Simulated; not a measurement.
The numbers below are computed, except where a source is named.
Sg, configuration [Rn] 5f14 6d4 7s2. Code: a radial shooting solver on a logarithmic mesh with Libxc functionals. Model: Dirac Kohn-Sham, PBE, spin-unpolarised, spherical densities, point nucleus; open shells fill j = l - 1/2 first.

Normalised radial functions P(r) = r R(r) (large component), r in bohr:

```
   r/bohr * 5f7/2 (the largest magnitude, 1.06, reaches the edge; | marks zero)
 0.001965                             *
  0.00315                             *
 0.005051                             *
 0.008097                             *
  0.01298                             *
  0.02098                             *
  0.03363                             |*
  0.05392                             | *
  0.08645                             |      *
   0.1386                             |             *
   0.2222                             |              *
   0.3591                         *   |
   0.5757  *                          |
   0.9229   *                         |
     1.48                 *           |
    2.372                          *  |
    3.834                             *
    6.146                             *
    9.853                             *
```

5f7/2: eigenvalue -26.411 eV, 1 radial node at r = 0.335 bohr, <r> = 0.879 bohr, 90 % of the charge inside 1.36 bohr.

Run time: the run behind this took 0.19 s of wall time on one thread (processor not recorded).
